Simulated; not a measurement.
Stepwise reaction of `N#[C][Ge]([C]#N)([C]#N)[C]#N` with hydrogen, as a gas-phase model of exchange steps in deposition or etching. ΔE in kJ/mol; ΔG adds harmonic PBE0-D4 terms to CCSD(T)/CBS, at 1 bar.

Program: an electronic-structure code. Geometries: PBE0-D4/def2-TZVP. ΔE: electronic, gas phase. CBS: MP2 limit from def2 TZ/QZ plus the TZ coupled-cluster correction, frozen cores. This one scheme is used for every species. DFT in def2-TZVPP. B3LYP here is the variant with VWN-RPA as its local correlation; programs differ in this. For Ge outer-core shells are correlated without core-valence functions, which leaves a few kJ/mol of doubt a bond. Scalar relativity is left out up to krypton.

```
step                                                                reaction  PBE-D4  B3LYP-D4  ωB97M-V  CCSD(T)/CBS  ΔG(600 K)
   1  `N#[C][Ge]([C]#N)([C]#N)[C]#N` + H₂ → `N#[C][GeH]([C]#N)[C]#N` + `C#N`   -35.1     -38.5    -40.4        -37.9      -45.7
   2              `N#[C][GeH]([C]#N)[C]#N` + H₂ → `N#[C][GeH2][C]#N` + `C#N`   -24.8     -27.5    -28.5        -26.8      -30.0
   3                         `N#[C][GeH2][C]#N` + H₂ → `N#[C][GeH3]` + `C#N`   -12.1     -14.2    -14.1        -12.7      -12.3
   4                                       `N#[C][GeH3]` + H₂ → GeH₄ + `C#N`     3.5       2.0      3.0          5.0        9.6
```

(1) By hand: ΔE of the 4 steps together at CCSD(T)/CBS.

Results:

(1) (-37.9) + (-26.8) + (-12.7) + (5.0) = -72.4 kJ/mol, or -18.1 kJ/mol a step.

In ΔE each step is higher than the one before. ΔG lies between -45.7 and 9.6 kJ/mol a step. PBE-D4 differs from CCSD(T)/CBS by -1.5 to 2.8 kJ/mol a step. Isolated molecules leave out the surface, adducts and barriers. Largest T1 diagnostic: 0.014.

Wall-clock times of runs on species here (2 to 9 atoms): PBE-D4/def2-TZVPP single point (7 runs), 0.1 to 5.5 s each on 2 to 4 threads, plus one NVIDIA H100 GPU for one of the runs; PBE0-D4/def2-TZVP vibrational analysis (7 runs), 0.15 s to 2.7 min each on 2 to 4 threads, plus one NVIDIA H100 GPU for one of the runs. They ran on various AMD EPYC, Arm Neoverse and Intel Xeon processors (where recorded). Some hosts and some GPUs were shared, so the times are rough. The program was a development build.
